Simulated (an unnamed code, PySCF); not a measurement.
Caution, from a PySCF single point (B3LYP-D3(BJ)/def2-TZVPD) at this geometry: the highest occupied level lies above zero, so the state may not be bound. This triplet is an excited state, 0.37 eV above the relaxed singlet at the level B3LYP-D3(BJ)/def2-TZVPD (PySCF).

A geometry relaxed with B3LYP-D3(BJ)/def2-TZVPD (unnamed code), charge -1, multiplicity 3:

```xyz
6

C      0.5185    -0.2813    -0.0033
H     -1.9449     0.7907     0.5766
C      1.6659     0.0877    -0.4106
B     -0.8012    -0.7799     0.2896
O     -2.0376    -0.1742     0.5743
H      2.5993     0.3571     0.0758
```

Q: Write the SMILES of this molecule.

A: `C#C[B-]O`
